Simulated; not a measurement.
Species: Eu II. Configuration: [Xe] 4f7 6s1.

Calculated with a radial shooting solver on a logarithmic mesh with Libxc functionals: scalar-relativistic Kohn-Sham, exchange-only r2SCAN, spin-unpolarised, spherical densities, finite nucleus; meta-GGA in the generalised Kohn-Sham scheme; Fermi nuclear charge, rms radius 5.1115 fm.

Energy parts (eV):
| part | energy |
|---|---|
| total | -294988.20 |
| kinetic | 316100.75 |
| electron-nucleus | -718768.65 |
| Hartree | 114174.10 |
| exchange | -6494.41 |

Orbitals (lengths in bohr, moments of r in powers of bohr; <r^-3> diverges for s and p1/2):
orbital,occ.,eigenvalue (eV),<r^-3>,<r^4>
1s,2,-48444.16,-,1.227e-06
2s,2,-7981.803,-,0.0001962
2p,6,-7108.691,10780,0.0001462
3s,2,-1768.977,-,0.007605
3p,6,-1495.652,2256,0.007983
3d,10,-1130.234,303.9,0.006433
4s,2,-359.9351,-,0.1901
4p,6,-269.4123,493.7,0.2496
4d,10,-142.6980,55.63,0.4048
5s,2,-51.3954,-,7.019
5p,6,-29.9899,63.38,14.09
6s,1,-7.6848,-,519.7
4f,7,-7.3421,6.805,6.222

The highest occupied level is 4f at -7.342 eV. The density falls to 0.001 e/bohr^3 at r = 4.58 bohr.

The calculation behind this took 0.13 s (wall time) on one thread of Arm Neoverse V2. The host was shared with other jobs.
